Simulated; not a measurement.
Species: Np II. Configuration: [Rn] 5f4 6d1 7s1.

Method: scalar-relativistic Kohn-Sham, SCAN, spin-polarised, spherical densities, finite nucleus; open shells are filled with parallel spins first (spin-orbit coupling, left out, can overturn this in heavy ions); meta-GGA in the generalised Kohn-Sham scheme; Fermi nuclear charge, rms radius 5.7436 fm; computed with a radial shooting solver on a logarithmic mesh with Libxc functionals.

Energy parts (hartree):
| part | energy |
|---|---|
| total | -28752.5196 |
| kinetic | 33923.8405 |
| electron-nucleus | -72856.1820 |
| Hartree | 10662.3635 |
| exchange-correlation | -482.5416 |

Orbitals (lengths in bohr, moments of r in powers of bohr; r(max) is where P^2 peaks; r(90%) holds 90 % of the orbital's charge):
| orbital | occ. | eigenvalue (hartree) | <r> | <r^2> | r(90%) | r(max) |
|---|---|---|---|---|---|---|
| 1s up | 1 | -4379.008 | 0.01344 | 0.0002540 | 0.0249 | 0.007970 |
| 1s down | 1 | -4379.007 | 0.01344 | 0.0002540 | 0.0249 | 0.007970 |
| 2s up | 1 | -823.7707 | 0.05637 | 0.003786 | 0.0881 | 0.04748 |
| 2s down | 1 | -823.7692 | 0.05637 | 0.003786 | 0.0881 | 0.04748 |
| 2p up | 3 | -682.1116 | 0.05268 | 0.003404 | 0.0862 | 0.04070 |
| 2p down | 3 | -682.1102 | 0.05268 | 0.003404 | 0.0862 | 0.04070 |
| 3s up | 1 | -209.5396 | 0.1454 | 0.02423 | 0.214 | 0.1344 |
| 3s down | 1 | -209.5265 | 0.1454 | 0.02423 | 0.214 | 0.1344 |
| 3p up | 3 | -170.1547 | 0.1499 | 0.02610 | 0.224 | 0.1374 |
| 3p down | 3 | -170.1400 | 0.1499 | 0.02610 | 0.224 | 0.1374 |
| 3d up | 5 | -136.3600 | 0.1366 | 0.02179 | 0.211 | 0.1126 |
| 3d down | 5 | -136.3467 | 0.1366 | 0.02179 | 0.211 | 0.1126 |
| 4s up | 1 | -54.25262 | 0.3146 | 0.1116 | 0.449 | 0.2994 |
| 4s down | 1 | -54.24114 | 0.3146 | 0.1116 | 0.449 | 0.2994 |
| 4p up | 3 | -41.34302 | 0.3390 | 0.1305 | 0.489 | 0.3201 |
| 4p down | 3 | -41.33223 | 0.3390 | 0.1304 | 0.489 | 0.3202 |
| 4d up | 5 | -28.45762 | 0.3519 | 0.1424 | 0.520 | 0.3233 |
| 4d down | 5 | -28.44436 | 0.3518 | 0.1424 | 0.520 | 0.3233 |
| 4f up | 7 | -14.92328 | 0.3475 | 0.1412 | 0.538 | 0.2808 |
| 4f down | 7 | -14.90287 | 0.3474 | 0.1411 | 0.537 | 0.2808 |
| 5s up | 1 | -12.34533 | 0.6541 | 0.4777 | 0.922 | 0.6211 |
| 5s down | 1 | -12.30748 | 0.6537 | 0.4772 | 0.921 | 0.6210 |
| 5p up | 3 | -8.34902 | 0.7355 | 0.6064 | 1.04 | 0.6909 |
| 5p down | 3 | -8.29723 | 0.7347 | 0.6056 | 1.04 | 0.6895 |
| 5d up | 5 | -4.14519 | 0.8613 | 0.8419 | 1.25 | 0.7779 |
| 5d down | 5 | -4.06799 | 0.8605 | 0.8417 | 1.25 | 0.7755 |
| 6s up | 1 | -2.08829 | 1.442 | 2.327 | 2.05 | 1.317 |
| 6s down | 1 | -2.04269 | 1.454 | 2.362 | 2.07 | 1.321 |
| 6p up | 3 | -1.14244 | 1.795 | 3.632 | 2.60 | 1.578 |
| 6p down | 3 | -1.08432 | 1.774 | 3.535 | 2.55 | 1.575 |
| 5f up | 4 | -0.40922 | 1.393 | 2.406 | 2.26 | 1.025 |
| 7s up | 1 | -0.38463 | 3.550 | 14.10 | 5.09 | 3.194 |
| 6d up | 1 | -0.32068 | 2.834 | 9.286 | 4.31 | 2.266 |

The highest occupied level is 6d up at -8.726 eV. Spin moment in Bohr magnetons: 6. Summed over all electrons, <r^2> = 77.07 bohr^2, which gives a Langevin (diamagnetic) susceptibility term of -61 x 10^-6 cm^3/mol. The density falls to 0.001 e/bohr^3 at r = 4.68 bohr.

Run on one thread of a shared host, so times are rough (Arm Neoverse V2): 0.34 s of CPU time, 0.34 s wall, 15 iterations on 2398 mesh points.

Empty levels of this run are not shown, since the potential may be unsettled where no density lies.
